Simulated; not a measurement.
Relaxation of a periodic cell of 34 atoms, H23NO10 (contents 10 H2O + 1 NH3, density as packed 0.97 g/cm³ with natural masses), to a largest force component of 0.3 eV/Å in at most 15 steps.

Method: DFT PBE-D3(BJ), scalar-relativistic, plane waves, PAW. Settings: cutoff 420 eV, k mesh 1x1x1, fermi-dirac smearing 0.02 eV, no spin polarisation.

```xyz
34
Lattice="6.9727 0.0000 0.0000 0.0000 6.9727 0.0000 0.0000 0.0000 6.9727" Properties=species:S:1:pos:R:3:forces:R:3
O 2.736 6.623 1.257 -1.70 -0.26 0.77
H 2.758 7.422 0.709 0.19 0.13 -0.05
H 2.809 5.899 0.618 -0.33 0.36 0.22
O 3.262 2.919 0.847 0.33 -0.05 0.22
H 3.964 3.240 1.433 -0.06 0.14 -0.13
H 3.073 3.675 0.272 -0.26 -0.07 -0.14
O 7.001 6.116 4.646 0.35 0.10 -0.40
H 6.211 6.663 4.768 -0.12 0.48 -0.11
H 7.321 6.359 3.765 0.04 0.17 -0.15
O 3.477 4.264 3.879 0.15 -0.08 0.21
H 3.900 5.103 4.114 -0.18 0.31 -0.22
H 3.842 4.055 3.006 -0.19 0.20 0.05
O 5.497 1.133 2.585 -0.53 -0.45 0.75
H 5.122 1.821 2.015 0.07 -0.68 0.04
H 6.283 0.833 2.104 -0.05 0.25 -0.36
O 1.934 2.178 5.034 -1.28 0.31 -0.18
H 2.001 2.707 4.225 -0.12 0.12 0.00
H 1.357 1.440 4.784 -0.11 -0.16 -0.02
O 4.222 1.512 5.301 1.55 -0.72 0.33
H 4.177 2.479 5.302 -0.26 -0.22 -0.22
H 3.990 1.267 4.393 0.12 0.17 -0.04
O 5.990 4.378 6.134 0.22 -1.26 -0.47
H 5.454 4.653 5.376 0.27 -0.14 -0.09
H 5.525 3.602 6.481 -0.06 0.01 -0.19
O 6.830 2.031 0.283 0.13 -0.38 0.08
H 5.916 2.303 0.454 0.12 -0.47 -0.15
H 6.974 2.266 -0.646 0.29 0.14 -0.21
O 6.826 3.292 2.803 0.36 0.43 0.13
H 7.314 3.957 3.310 -0.07 0.32 0.18
H 5.996 3.736 2.572 0.24 0.16 0.17
N 4.991 6.324 0.361 0.31 1.14 0.22
H 5.360 5.554 0.914 0.15 0.00 -0.14
H 4.288 5.923 -0.255 0.23 0.12 -0.16
H 5.751 6.637 -0.237 0.20 -0.12 0.04
```

Q: Where does it end, and by what steps?

A: The run ended unconverged. Limits of this set-up: coarse k mesh. After 14 steps the energy has fallen by 6.857 eV; H14 moved furthest, 1.29 Å.

```json
{"step": "0", "energy less start (eV)": "0.0000", "largest force component (eV/Å)": "1.699", "accepted": "yes"}
{"step": "1", "energy less start (eV)": "-1.0849", "largest force component (eV/Å)": "0.800", "accepted": "yes"}
{"step": "2", "energy less start (eV)": "-2.0183", "largest force component (eV/Å)": "1.290", "accepted": "yes"}
{"step": "3", "energy less start (eV)": "-2.7671", "largest force component (eV/Å)": "1.185", "accepted": "yes"}
{"step": "4", "energy less start (eV)": "-3.4994", "largest force component (eV/Å)": "2.525", "accepted": "yes"}
{"step": "5", "energy less start (eV)": "-4.2513", "largest force component (eV/Å)": "2.114", "accepted": "yes"}
{"step": "6", "energy less start (eV)": "-4.8247", "largest force component (eV/Å)": "1.220", "accepted": "yes"}
{"step": "7", "energy less start (eV)": "-5.2013", "largest force component (eV/Å)": "0.843", "accepted": "yes"}
{"step": "8", "energy less start (eV)": "-5.5270", "largest force component (eV/Å)": "1.506", "accepted": "yes"}
{"step": "9", "energy less start (eV)": "-5.7983", "largest force component (eV/Å)": "1.262", "accepted": "yes"}
{"step": "10", "energy less start (eV)": "-6.0142", "largest force component (eV/Å)": "1.500", "accepted": "yes"}
{"step": "11", "energy less start (eV)": "-6.2249", "largest force component (eV/Å)": "1.108", "accepted": "yes"}
{"step": "12", "energy less start (eV)": "-6.4411", "largest force component (eV/Å)": "1.035", "accepted": "yes"}
{"step": "13", "energy less start (eV)": "-6.6565", "largest force component (eV/Å)": "1.250", "accepted": "yes"}
{"step": "14", "energy less start (eV)": "-6.8570", "largest force component (eV/Å)": "0.647", "accepted": "yes"}
```

```xyz
34
Lattice="6.9727 0.0000 0.0000 0.0000 6.9727 0.0000 0.0000 0.0000 6.9727" Properties=species:S:1:pos:R:3
O 2.284 6.479 2.128
H 2.681 7.247 1.685
H 2.468 5.714 1.550
O 3.210 3.815 0.966
H 3.954 3.784 0.298
H 2.483 3.320 0.514
O 7.404 6.509 4.124
H 6.623 6.961 3.712
H 8.040 6.491 3.368
O 4.036 4.709 3.641
H 3.592 5.545 3.403
H 3.757 4.122 2.908
O 5.649 1.108 2.668
H 5.177 0.533 1.978
H 6.382 1.463 2.114
O 1.649 1.884 5.060
H 1.231 2.590 4.492
H 1.224 1.036 4.761
O 4.345 1.478 5.079
H 3.377 1.653 4.961
H 4.723 1.399 4.173
O 5.246 3.721 6.148
H 5.187 4.454 5.508
H 4.915 2.930 5.625
O 7.080 1.747 0.360
H 6.406 2.414 0.082
H 7.751 1.796 -0.375
O 7.358 3.710 3.415
H 7.253 4.622 3.777
H 6.447 3.433 3.216
N 4.969 6.568 0.554
H 5.141 5.585 0.769
H 4.279 6.597 -0.201
H 5.829 6.948 0.144
```

The run took 73 s on 1 thread of Intel(R) Xeon(R) Processor @ 2.50GHz (Skylake/Cascade Lake) (shared host), peak memory 0.41 GiB.
